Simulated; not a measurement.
Reactions of `[OH][GeH2][NH][SiH](O)O`.

Program: an electronic-structure code. Geometries: PBE0-D4/def2-TZVP. ΔE: electronic, gas phase. CCSD(T)/CBS is the MP2 limit (def2-TZVPP, def2-QZVPP) plus CCSD(T) − MP2 in def2-TZVPP, frozen cores. This one scheme is used for every species. Functionals use def2-TZVPP. def2 core potentials past Kr. For Br, Ge, In outer-core shells are correlated without core-valence functions, which leaves a few kJ/mol of doubt a bond. Scalar relativity is left out up to krypton. Each species was taken in one conformer, which may not be the lowest.

```
                                                                                        reaction  ωB97X-V (eV)  ωB97M-V (eV)  B2PLYP (eV)
                                `[OH][GeH2][NH][SiH](O)O` + H–F → `[OH][GeH2][F]` + `N[SiH](O)O`         -0.43         -0.40        -0.47
`[OH][GeH2][NH][SiH](O)O` + `O[SiH2]C#C[SiH2]O` → `O[SiH2]C#[C][GeH2][OH]` + `O[SiH2]N[SiH](O)O`         -0.23         -0.24        -0.22
                                  `[OH][GeH2][NH][SiH](O)O` + H₂ → `O[SiH2][NH][GeH2][OH]` + H₂O          1.10          1.13         1.10
     `[OH][GeH2][NH][SiH](O)O` + `[OH][GeH2][OH]` → `[OH][GeH2][O][SiH](O)O` + `[NH2][GeH2][OH]`         -0.47         -0.46        -0.49
                               `[OH][GeH2][NH][SiH](O)O` + H–F → `[OH][GeH2][NH][SiH](O)F` + H₂O         -0.47         -0.46        -0.48
                                    `[OH][GeH2][NH][SiH](O)O` + H₂ → `O[SiH](O)[NH][GeH3]` + H₂O          0.34          0.34         0.33
  `[OH][GeH2][NH][SiH](O)O` + `[CH3][InH][Br]` → `O[SiH2][NH][GeH2][OH]` + `[CH3][In]([OH])[Br]`          0.94          0.99         0.90
                                          `[OH][GeH2][NH][SiH](O)O` → `[OH][GeH]` + `N[SiH](O)O`          1.53          1.38         1.32
                        `[OH][GeH2][NH][SiH](O)O` + `CC=N` → `C[C](=N)[GeH2][OH]` + `N[SiH](O)O`          0.54          0.53         0.52
                             `[OH][GeH2][NH][SiH](O)O` + CH₃SH → `C[S][GeH2][OH]` + `N[SiH](O)O`         -0.10         -0.11        -0.14
```

**Question.** Give the CCSD(T)/CBS values in the same order. (Best estimate.)

**Answer.** Computed: -0.30, -0.22, 1.09, -0.47, -0.46, 0.31, 0.88, 1.47, 0.51, -0.11 eV.

Largest T1 diagnostic: 0.016, for `[OH][GeH]`.

Wall times of runs on species here (2 to 13 atoms): CCSD(T)/def2-QZVPP single point (7 runs), 0.15 to 16 s each on 2 to 4 threads, plus one NVIDIA H100 GPU for 3 of the runs; wB97X-V/def2-TZVPP single point (22 runs), 0.15 to 13 s each on 2 to 4 threads, plus one NVIDIA H100 GPU for 7 of the runs; wB97M-V/def2-TZVPP single point (22 runs), 0.15 to 20 s each on 2 to 4 threads, plus one NVIDIA H100 GPU for 7 of the runs; PBE0-D4/def2-TZVP relaxation (22 runs), 0.15 s to 5.6 min each on 2 to 4 threads, plus one NVIDIA H100 GPU for 8 of the runs. They ran on various AMD EPYC, Arm Neoverse and Intel Xeon processors (where recorded). Some hosts and some GPUs were shared, and the program was a development build.
